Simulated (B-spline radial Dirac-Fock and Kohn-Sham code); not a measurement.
Db³⁺: photoemission with 5250 eV photons

System: dubnium as Db³⁺, configuration 1s2 2s2 2p6 3s2 3p6 3d10 4s2 4p6 4d10 4f14 5s2 5p6 5d10 5f14 6s2 6p6 6d2 (predicted ground configuration).

Input of the calculation (task.json; shells as n, l, electrons):

```json
{"items": [{
  "Z": 105,
  "q": 3,
  "cfg": [[1, 0, 2], [2, 0, 2], [2, 1, 6], [3, 0, 2], [3, 1, 6], [3, 2, 10], [4, 0, 2], [4, 1, 6], [4, 2, 10], [4, 3, 14], [5, 0, 2], [5, 1, 6], [5, 2, 10], [5, 3, 14], [6, 0, 2], [6, 1, 6], [6, 2, 2]],
  "A": 268,
  "rrms": 5.9599,
  "do": ["binding", "quiet", "photo", "scan"],
  "hv": [92.6, 100, 120.0, 224.0, 400, 600, 933.0, 1020.0, 1350.0, 5250.0, 6000, 8047.8, 30000, 59318.2, 80000, 94000.0]
}]}
```

Launch: `python xray_run.py task.json out`

Model: a relativistic central-field model (Hartree-Slater potential of the initial state, Latter tail, multipole expansion of the photon field, Dirac-Fock thresholds). Program: a radial atomic solver. The asymmetry parameter β is from the dipole term alone. Kinetic energies are from the vacuum level. Open shells are spread statistically over j, without multiplet splitting.

| subshell | electrons | binding (eV) | kinetic (eV) | σ (kb) | β |
| --- | --- | --- | --- | --- | --- |
| M5 (3d5/2) | 6 | 5188.5 | 61.46 | 171 | 0.40 |
| N1 (4s) | 2 | 2390.6 | 2859.4 | 5.41 | 1.40 |
| N2 (4p1/2) | 2 | 2169.4 | 3080.6 | 6.46 | 1.52 |
| N3 (4p3/2) | 4 | 1668.1 | 3581.9 | 20.0 | 1.46 |
| N4 (4d3/2) | 4 | 1324.9 | 3925.1 | 23.1 | 1.28 |
| N5 (4d5/2) | 6 | 1238.7 | 4011.3 | 31.1 | 1.37 |
| N6 (4f5/2) | 6 | 785.7 | 4464.3 | 13.6 | 1.08 |
| N7 (4f7/2) | 8 | 761.7 | 4488.3 | 16.6 | 1.05 |
| O1 (5s) | 2 | 608.3 | 4641.7 | 1.81 | 1.49 |
| O2 (5p1/2) | 2 | 512.8 | 4737.2 | 2.07 | 1.67 |
| O3 (5p3/2) | 4 | 379.9 | 4870.1 | 5.52 | 1.57 |
| O4 (5d3/2) | 4 | 239.5 | 5010.5 | 5.16 | 1.39 |
| O5 (5d5/2) | 6 | 219.8 | 5030.2 | 6.80 | 1.43 |
| O6 (5f5/2) | 6 | 58.69 | 5191.3 | 1.99 | 1.10 |
| O7 (5f7/2) | 8 | 55.45 | 5194.6 | 2.36 | 1.06 |
| P1 (6s) | 2 | 122.1 | 5127.9 | 0.405 | 1.51 |
| P2 (6p1/2) | 2 | 89.41 | 5160.6 | 0.404 | 1.69 |
| P3 (6p3/2) | 4 | 65.17 | 5184.8 | 0.911 | 1.59 |
| P4 (6d3/2) | 0.8 | 32.18 | 5217.8 | 0.101 | 1.40 |
| P5 (6d5/2) | 1.2 | 30.98 | 5219.0 | 0.129 | 1.43 |

Branching ratios of the spin-orbit partners (statistical value in brackets): 4p 3.10 (2.00), 4d 1.34 (1.50), 4f 1.22 (1.33), 5p 2.66 (2.00), 5d 1.32 (1.50), 5f 1.19 (1.33), 6p 2.26 (2.00), 6d 1.27 (1.50).
